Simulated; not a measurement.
C13H30Si13⁻, a nanocrystal cut from zinc blende SiC (hydrogen-capped), relaxed as a doublet with UKS PBE-D4/def2-SVP, starting from the PBE-D4/def2-SVP geometry of the neutral singlet. Force threshold 0.03 eV/Å.

Single mean-field runs in def2-SVP are fitted with def2-universal-jkfit. The highest occupied level of the relaxed charge -1 doublet lies above zero (up to 1.54 eV). By energy differences it is unbound by 0.15 eV (each at its own geometry, against the charge 0 singlet, at PBE-D4/def2-SVP) and held by the finite basis.

Start:

Cartesian coordinates in Å:
```
Si 2.305 0.009 0.591
Si 0.653 -0.708 3.135
Si 1.755 2.197 2.748
Si 0.341 2.355 -0.029
Si -1.317 1.645 2.512
Si 1.217 -2.887 0.968
Si 2.883 -2.157 -1.580
Si 0.905 0.177 -2.194
Si -0.188 -2.718 -1.824
Si -0.744 -0.533 0.342
Si -2.719 1.813 -0.274
Si -2.153 -0.371 -2.445
Si -1.044 2.533 -2.820
C 2.077 0.351 2.449
C 2.643 -1.836 0.274
C 1.012 -2.541 2.820
C 0.713 0.510 -0.328
C -0.922 -0.189 2.208
C 0.152 2.650 1.841
C -1.255 2.819 -0.956
C -2.898 2.128 1.586
C -0.357 -2.373 0.036
C 1.271 -1.672 -2.455
C -0.702 0.685 -3.078
C -1.775 -2.207 -2.723
C -2.327 -0.020 -0.586
H 3.464 0.827 0.070
H 0.489 -0.451 4.615
H 2.907 3.023 2.229
H 1.621 2.475 4.226
H 1.486 3.190 -0.554
H -1.478 1.898 3.994
H 1.499 -4.353 0.735
H 4.037 -1.341 -2.111
H 3.199 -3.612 -1.827
H 2.053 0.996 -2.735
H 0.097 -4.185 -2.053
H -3.988 2.199 -0.998
H -3.424 0.019 -3.165
H 0.100 3.360 -3.354
H -2.294 2.946 -3.561
H 3.019 0.066 2.970
H 3.583 -2.111 0.807
H 1.936 -2.841 3.362
H 0.182 -3.160 3.226
H -1.773 -0.801 2.588
H -0.052 3.733 2.001
H -1.452 3.901 -0.783
H -3.124 3.202 1.764
H -3.757 1.543 1.982
H -1.211 -2.971 0.430
H 1.393 -1.848 -3.548
H -0.571 0.496 -4.168
H -1.671 -2.407 -3.812
H -2.626 -2.823 -2.358
H -3.169 -0.633 -0.188
```

(1) Estimate the energy that the relaxation releases and the steps that it takes.

(2) Does the start keep its bonding and symmetry?

(3) Predict the relaxed structure.

## Answers

(1) 18.1 kJ/mol, in 17 steps; 3.1 min on 2 threads of AMD EPYC 7R13 on a shared host and a share (18 GiB) of an NVIDIA H100 80GB HBM3. The force fell under the threshold at step 6, but the optimiser went on and released 0.028 eV more. No frequencies were taken in this run, so the end may be a saddle point.

(2) By distances, no bond broke or formed. The bond that changes most is Si10–C22, from 1.91 to 1.95 Å (atoms count from 1). Point group C3v at the start, Cs at the end, both within 0.05 Å.

(3) 
```xyz
56

Si    2.3184    0.0089    0.5539
Si    0.6632   -0.7116    3.1405
Si    1.7691    2.1845    2.7494
Si    0.2839    2.3400   -0.0029
Si   -1.3154    1.6370    2.4966
Si    1.1957   -2.8798    0.9646
Si    2.8773   -2.1283   -1.5755
Si    0.9434    0.1776   -2.1819
Si   -0.1936   -2.7095   -1.8076
Si   -0.7439   -0.4506    0.3479
Si   -2.7076    1.8003   -0.2656
Si   -2.1513   -0.3744   -2.4555
Si   -1.0391    2.5210   -2.8333
C     2.0843    0.3398    2.4375
C     2.6405   -1.8563    0.2817
C     1.0124   -2.5508    2.8244
C     0.7383    0.5314   -0.3386
C    -0.9184   -0.1988    2.2387
C     0.1593    2.6599    1.8766
C    -1.2823    2.8298   -0.9826
C    -2.9108    2.1267    1.5929
C    -0.3698   -2.3352    0.0436
C     1.2653   -1.6859   -2.4609
C    -0.6892    0.6727   -3.0771
C    -1.7774   -2.2155   -2.7285
C    -2.3497   -0.0297   -0.6063
H     3.5218    0.8234    0.1279
H     0.5539   -0.4558    4.6326
H     2.9273    3.0120    2.2333
H     1.6831    2.4422    4.2412
H     1.3943    3.2654   -0.5088
H    -1.5171    1.9111    3.9884
H     1.4401   -4.3596    0.7286
H     4.0407   -1.3185   -2.1072
H     3.2413   -3.5841   -1.8513
H     2.0409    1.0107   -2.8103
H     0.0737   -4.1904   -2.0082
H    -4.0116    2.2003   -0.9589
H    -3.4000    0.0186   -3.2235
H     0.1086    3.3497   -3.3701
H    -2.2684    2.9166   -3.6279
H     3.0309    0.0561    2.9539
H     3.5722   -2.1399    0.8221
H     1.9417   -2.8571    3.3537
H     0.1797   -3.1659    3.2315
H    -1.7600   -0.8271    2.6120
H    -0.0310    3.7449    2.0448
H    -1.4789    3.9151   -0.8243
H    -3.1311    3.2039    1.7669
H    -3.7748    1.5509    1.9951
H    -1.2335   -2.9217    0.4385
H     1.3748   -1.8709   -3.5537
H    -0.5511    0.4828   -4.1671
H    -1.6623   -2.4225   -3.8154
H    -2.6283   -2.8307   -2.3609
H    -3.1797   -0.6624   -0.2147
```
Bond lengths: 37 × C–Si 1.89 to 1.95 Å; 15 × H–Si 1.51 to 1.53 Å; 15 × C–H 1.11 to 1.12 Å.
